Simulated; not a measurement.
Cost and result up the ladder for SnH2Me(tBu) (C5H14Sn) (20 atoms). Total charge 0; singlet. Geometry: r2SCAN-D4/def2-SVP.

```xyz
20

C    -0.4898    1.3354   -2.4609
C     0.1799   -0.3131    0.6476
C     1.5532   -0.7550    0.1374
C    -0.3743   -1.3437    1.6328
C     0.2839    1.0579    1.3193
Sn   -1.1930   -0.1578   -1.0651
H    -1.2925   -1.6853   -1.8591
H    -2.7638    0.2780   -0.5030
H     0.5168    1.0750   -2.8203
H    -0.4498    2.3206   -1.9733
H    -1.1673    1.3973   -3.3251
H     2.2654   -0.8371    0.9820
H     1.5159   -1.7413   -0.3549
H     1.9821   -0.0344   -0.5795
H    -0.4662   -2.3446    1.1789
H    -1.3658   -1.0560    2.0206
H     0.3031   -1.4403    2.5044
H    -0.6907    1.4113    1.6963
H     0.6817    1.8265    0.6353
H     0.9713    1.0065    2.1866
```

The program on 4 threads of Arm Neoverse V2 on a shared host. Times are rough, and most runs start from the orbitals of an earlier one. PBE0-D4/def2-TZVP serves as the yardstick here, not as an exact answer. Differences are given only for rows in sets of like size (and for xTB, whose basis is part of the method), since another set adds its own error. Binding counts from free atoms at the same level (C triplet, Sn triplet, H doublet; other spins of the atoms weren't run), without zero-point energy or a counterpoise term.

In the def2 sets Sn takes a core potential, while STO-3G treats all electrons; there is no spin–orbit coupling. B3LYP takes the VWN-RPA correlation. Correlated methods freeze 9 core orbitals; core or outer-core shells of Sn are correlated, in sets that lack core-valence functions. Another isomer (singlet) lies 0.47 eV lower at PBE0-D4/def2-TZVP; other spin states weren't run for this one.

Correlated methods converge slowly with the basis.

```
                         level  functions  wall time  binding energy per atom (eV)  difference from PBE0-D4/def2-TZVP (eV)
                     HF/STO-3G         66     0.45 s                          3.79                                       –
               PBE-D4/def2-SVP        166        2 s                          3.84                                       –
         LDA (SPW92)/def2-TZVP        289      2.2 s                          4.25                                    0.47
              PBE0-D4/def2-SVP        166      2.7 s                          3.81                                       –
PBE-D4/def2-TZVP (with forces)        289      4.6 s                          3.82                                    0.03
            B3LYP-D4/def2-TZVP        289      5.5 s                          3.77                                   -0.01
            BHLYP-D4/def2-TZVP        289        6 s                          3.70                                   -0.08
             PBE0-D4/def2-TZVP        289      6.5 s                          3.78                                    0.00
                 MP2/def2-TZVP        289      6.5 s                          3.66                                   -0.12
           r2SCAN-D4/def2-TZVP        289      7.5 s                          3.77                                   -0.01
```
